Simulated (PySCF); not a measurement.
Vertical excitation energies

Compound: C8H6OS.
Cartesian coordinates in Å at the PBE0-D3(BJ)/def2-SVP level; atoms count from 1:
```
atom  x, y, z in Å
C1    -2.953   -0.267    0.240
C2    -2.660    0.801   -0.556
O3    -1.325    0.946   -0.676
C4    -0.734   -0.035    0.045
C5     0.708   -0.064    0.048
C6     1.573    0.790   -0.602
C7     2.936    0.463   -0.379
C8     3.091   -0.630    0.433
S9     1.578   -1.270    0.934
C10   -1.697   -0.816    0.635
H11   -3.945   -0.621    0.512
H12   -3.271    1.526   -1.088
H13    1.223    1.620   -1.216
H14    3.775    1.017   -0.803
H15    4.016   -1.097    0.769
H16   -1.522   -1.679    1.273
```

Method: TDDFT wB97X-D/def2-SVPD, vertical, gas phase, core orbitals frozen in the response (PySCF 2.14.0, density-fitted response routines).

| state | E (eV) | E (hartree) | f | symmetry | main configurations (H = HOMO, L = LUMO) |
| --- | --- | --- | --- | --- | --- |
| S1 | 4.35 | 0.1597 | 0.457 | A′ | H→L (97%) |
| S2 | 5.49 | 0.2018 | 0.058 | A′ | H-1→L (81%), H→L+2 (9%) |
| S3 | 5.69 | 0.2091 | 0.0002 | – | H→L+1 (52%), H→L+3 (25%) |
| S4 | 6.11 | 0.2244 | 0.057 | A′ | H→L+2 (80%) |
| S5 | 6.15 | 0.2260 | 0.0003 | – | H→L+3 (60%), H→L+1 (17%), H→L+4 (11%) |
| S6 | 6.38 | 0.2345 | 0.0066 | A′ | H-2→L (83%) |
| S7 | 6.49 | 0.2386 | 0.0006 | – | H-1→L+1 (60%), H-1→L+3 (12%), H-1→L+5 (9%) |
| S8 | 6.63 | 0.2436 | 0.0033 | A′ | H-3→L (64%), H→L+6 (10%) |
| S9 | 6.72 | 0.2470 | 0.0031 | A″ | H→L+4 (58%), H→L+5 (14%), H→L+3 (8%) |
| S10 | 6.78 | 0.2490 | 0.021 | A″ | H→L+5 (63%), H→L+1 (11%), H→L+4 (10%) |

Triplets, Tamm–Dancoff:

```tsv
state	E (eV)	λ (nm)	main configurations (H = HOMO, L = LUMO)
T1	2.84	435.9	H→L (91%)
T2	4.21	294.7	H→L+2 (51%), H-2→L (30%)
T3	4.40	281.6	H-1→L (88%)
T4	5.16	240.3	H-3→L (34%), H→L+6 (22%), H-2→L+2 (16%)
```

The lowest singlet comes at 285 nm (419 kJ/mol) in the ultraviolet; it is strong; its leading configuration is HOMO→LUMO (97%). The lowest level is also the most intense of those listed (f = 0.457). Löwdin shares by element: HOMO carbon 53% or more (atoms not listed hold the other 47%); LUMO carbon 40% or more, sulfur 14% (atoms not listed hold the other 46%). The oscillator strengths of these states sum to 0.607; summed over the whole spectrum of an exact calculation they would give the number of electrons, 78 (Thomas–Reiche–Kuhn). Weighted by f, the mean energy of these states is 4.75 eV. Orbital energies (eV): HOMO-3 -10.24, HOMO-2 -9.86, HOMO-1 -9.17, HOMO -7.59, LUMO 0.42, LUMO+1 2.09, LUMO+2 2.30. The vertical ionisation energy (ΔSCF) is 7.63 eV, 0.85 eV above S10. Symmetry labels in Cs follow from the direction of the transition dipole and are given only for states with f of 0.002 or more. The window holds the lowest 10 singlets.

One conformer stands for the species.

The TDDFT wB97X-D/def2-SVPD run behind this (16 atoms in its input) took 2.2 min (wall time) on one thread (processor not recorded).
